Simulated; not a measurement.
## Molecular dynamics of C2H8N2Si

The input (input.yaml):

```yaml
crystal:
  periodic: [false, false, false]
  atoms:
    - { symbol: "N", position_ang: [-1.822952, -0.724869, 1.378972] }
    - { symbol: C, position_ang: [-0.68385, 0.023585, 1.144979] }
    - { symbol: C, position_ang: [0.417661, -0.779387, 0.609002] }
    - { symbol: Si, position_ang: [0.52467, -0.151821, -1.207347] }
    - { symbol: "N", position_ang: [1.034683, 1.505378, -1.147145] }
    - { symbol: H, position_ang: [-2.586308, -0.058167, 1.608428] }
    - { symbol: H, position_ang: [-1.170438, -0.218465, 2.341395] }
    - { symbol: H, position_ang: [0.266579, -1.877441, 0.612818] }
    - { symbol: H, position_ang: [1.392961, -0.487819, 1.02588] }
    - { symbol: H, position_ang: [1.581447, -0.927948, -1.931273] }
    - { symbol: H, position_ang: [-0.793905, -0.450858, -1.864242] }
    - { symbol: H, position_ang: [1.364011, 1.967968, -1.992334] }
    - { symbol: H, position_ang: [0.49584, 2.144939, -0.564333] }
basis:
  gaussian: { orbitals: def2-mTZVP }
hamiltonian:
  xc: pbe
  dispersion: d4
md:
  timestep: 0.5
  n_steps: 200
  ensemble: nve
  temperature: 300.0
  initial_velocities: maxwell_boltzmann
  seed: 5173
```

Run as:

```bash
$ dft run input.yaml --threads 2 --pin off --max-ram 3072MiB --backend cpu --events-out ev --progress --plain --runs-dir out
```

It starts at the highest image of a converged band. Of that band: Neighbouring images differ by up to 2.1 eV, so the band resolves the path poorly. A vibrational analysis at the climbing image gives one clearly imaginary mode, 1496i cm⁻¹: a first-order saddle point.

Output, in part (step lines, the closing report, with atoms numbered from 0):

```
md step     0: t =     0.00 fs  T =   300.0 K  F+E_penalty+E_count = -13049.65882422 eV  E_kin = 0.426558 eV  conserved = -13049.23226622 eV  (31 SCF iters)
[... lines left out ...]
Total energy: -13051.44138794 eV, -479.6316244220 hartree
Atom 0 at    -2.109037    -0.549913     1.372064 Å, force     6.321538    -3.512765     0.621463 eV/Å
Atom 1 at    -0.702288    -0.383049     1.561442 Å, force    -3.185714     2.515979    -2.434134 eV/Å
Atom 2 at     0.409335    -0.797001     0.598813 Å, force     0.479415    -1.477643     0.888672 eV/Å
Atom 3 at     0.563807    -0.071757    -1.218609 Å, force     0.195922     0.323035     0.867034 eV/Å
Atom 4 at     1.074097     1.585411    -1.369628 Å, force     0.712591    -1.136655    -0.204902 eV/Å
Atom 5 at    -1.958818    -1.660967     0.955695 Å, force    -1.231869     3.190120     0.472157 eV/Å
Atom 6 at    -0.269234     0.606316     2.029035 Å, force    -1.480993    -1.420360    -0.081878 eV/Å
Atom 7 at     0.577648    -1.887214     0.373895 Å, force    -0.975221     0.135092     0.033378 eV/Å
Atom 8 at     1.359413    -0.664677     1.157538 Å, force     0.058168     0.635821    -0.352660 eV/Å
Atom 9 at     1.765535    -0.874596    -1.674542 Å, force    -0.386401     0.109260    -0.233271 eV/Å
Atom 10 at    -0.747060    -0.268866    -1.945559 Å, force     0.237997    -0.227528     0.179431 eV/Å
Atom 11 at     2.009510     1.748078    -1.773420 Å, force    -0.745516     0.360570     0.364075 eV/Å
Atom 12 at     0.469371     2.375303    -1.225969 Å, force     0.000084     0.505072    -0.119365 eV/Å
Dipole moment:     0.661045     0.097230    -0.352769 e Å
```

The steps, from the saved trajectory:

```json
{"time (fs)": "0.0", "T (K)": "300", "potential energy less start (eV)": "0.000", "conserved less start (meV/atom)": "0.00"}
{"time (fs)": "3.0", "T (K)": "208", "potential energy less start (eV)": "0.132", "conserved less start (meV/atom)": "0.09"}
{"time (fs)": "6.0", "T (K)": "156", "potential energy less start (eV)": "0.206", "conserved less start (meV/atom)": "0.09"}
{"time (fs)": "9.0", "T (K)": "224", "potential energy less start (eV)": "0.109", "conserved less start (meV/atom)": "0.12"}
{"time (fs)": "12.0", "T (K)": "640", "potential energy less start (eV)": "-0.480", "conserved less start (meV/atom)": "0.26"}
{"time (fs)": "15.0", "T (K)": "1825", "potential energy less start (eV)": "-2.172", "conserved less start (meV/atom)": "-0.27"}
{"time (fs)": "18.0", "T (K)": "2221", "potential energy less start (eV)": "-2.737", "conserved less start (meV/atom)": "-0.35"}
{"time (fs)": "21.0", "T (K)": "1515", "potential energy less start (eV)": "-1.728", "conserved less start (meV/atom)": "0.00"}
{"time (fs)": "24.0", "T (K)": "935", "potential energy less start (eV)": "-0.902", "conserved less start (meV/atom)": "0.07"}
{"time (fs)": "27.0", "T (K)": "915", "potential energy less start (eV)": "-0.873", "conserved less start (meV/atom)": "0.09"}
{"time (fs)": "30.0", "T (K)": "1299", "potential energy less start (eV)": "-1.429", "conserved less start (meV/atom)": "-0.65"}
{"time (fs)": "33.0", "T (K)": "1475", "potential energy less start (eV)": "-1.680", "conserved less start (meV/atom)": "-0.74"}
{"time (fs)": "36.0", "T (K)": "1344", "potential energy less start (eV)": "-1.483", "conserved less start (meV/atom)": "0.07"}
{"time (fs)": "39.0", "T (K)": "1379", "potential energy less start (eV)": "-1.535", "conserved less start (meV/atom)": "-0.13"}
{"time (fs)": "42.0", "T (K)": "1451", "potential energy less start (eV)": "-1.637", "conserved less start (meV/atom)": "-0.06"}
{"time (fs)": "45.0", "T (K)": "1621", "potential energy less start (eV)": "-1.884", "conserved less start (meV/atom)": "-0.42"}
{"time (fs)": "48.0", "T (K)": "968", "potential energy less start (eV)": "-0.947", "conserved less start (meV/atom)": "0.29"}
{"time (fs)": "51.0", "T (K)": "1055", "potential energy less start (eV)": "-1.076", "conserved less start (meV/atom)": "-0.12"}
{"time (fs)": "54.0", "T (K)": "1211", "potential energy less start (eV)": "-1.296", "conserved less start (meV/atom)": "-0.03"}
{"time (fs)": "57.0", "T (K)": "1651", "potential energy less start (eV)": "-1.922", "conserved less start (meV/atom)": "-0.10"}
{"time (fs)": "60.0", "T (K)": "1932", "potential energy less start (eV)": "-2.327", "conserved less start (meV/atom)": "-0.44"}
{"time (fs)": "63.0", "T (K)": "965", "potential energy less start (eV)": "-0.945", "conserved less start (meV/atom)": "0.07"}
{"time (fs)": "66.0", "T (K)": "733", "potential energy less start (eV)": "-0.614", "conserved less start (meV/atom)": "0.12"}
{"time (fs)": "69.0", "T (K)": "1702", "potential energy less start (eV)": "-1.997", "conserved less start (meV/atom)": "-0.25"}
{"time (fs)": "72.0", "T (K)": "2101", "potential energy less start (eV)": "-2.564", "conserved less start (meV/atom)": "-0.24"}
{"time (fs)": "75.0", "T (K)": "1735", "potential energy less start (eV)": "-2.043", "conserved less start (meV/atom)": "-0.13"}
{"time (fs)": "78.0", "T (K)": "1042", "potential energy less start (eV)": "-1.055", "conserved less start (meV/atom)": "0.07"}
{"time (fs)": "81.0", "T (K)": "805", "potential energy less start (eV)": "-0.716", "conserved less start (meV/atom)": "0.16"}
{"time (fs)": "84.0", "T (K)": "1240", "potential energy less start (eV)": "-1.338", "conserved less start (meV/atom)": "-0.03"}
{"time (fs)": "87.0", "T (K)": "1477", "potential energy less start (eV)": "-1.676", "conserved less start (meV/atom)": "-0.20"}
{"time (fs)": "90.0", "T (K)": "1143", "potential energy less start (eV)": "-1.196", "conserved less start (meV/atom)": "0.16"}
{"time (fs)": "93.0", "T (K)": "1529", "potential energy less start (eV)": "-1.748", "conserved less start (meV/atom)": "-0.05"}
{"time (fs)": "96.0", "T (K)": "1966", "potential energy less start (eV)": "-2.372", "conserved less start (meV/atom)": "-0.20"}
{"time (fs)": "99.0", "T (K)": "1753", "potential energy less start (eV)": "-2.068", "conserved less start (meV/atom)": "-0.21"}
```

All steps were run. The conserved energy stayed within 0.74 meV per atom of its start (net change -0.14 meV per atom), so the integration is sound. The system heated up, since it started high on the potential surface and ran downhill. A run of 0.1 ps of so small a system gives no equilibrium averages. The orbitals stay closed-shell, which can raise the energy where a bond breaks towards radicals; this wasn't checked here.

The step under study would form N1–H7 and break C2–H7. These pairs go: N1–H7 1.27 → 2.27 Å, C2–H7 1.31 → 1.18 Å. In the last frame they stand as before the step (other bonds may differ from the relaxed reactants and products). It ends as one piece, C2H8N2Si. Pairs count as bonded within 1.25 times the sum of covalent radii (0.12 Å more for H–H).

Last frame:

```xyz
13
Properties=species:S:1:pos:R:3
N -2.109 -0.550 1.372
C -0.702 -0.383 1.561
C 0.409 -0.797 0.599
Si 0.564 -0.072 -1.219
N 1.074 1.585 -1.370
H -1.959 -1.661 0.956
H -0.269 0.606 2.029
H 0.578 -1.887 0.374
H 1.359 -0.665 1.157
H 1.766 -0.875 -1.675
H -0.747 -0.269 -1.946
H 2.010 1.748 -1.773
H 0.469 2.375 -1.226
```

Time of the run: 5.3 min on 2 threads of Intel(R) Xeon(R) Platinum 8488C (Sapphire Rapids), with other jobs on the host, peak memory 0.18 GiB.
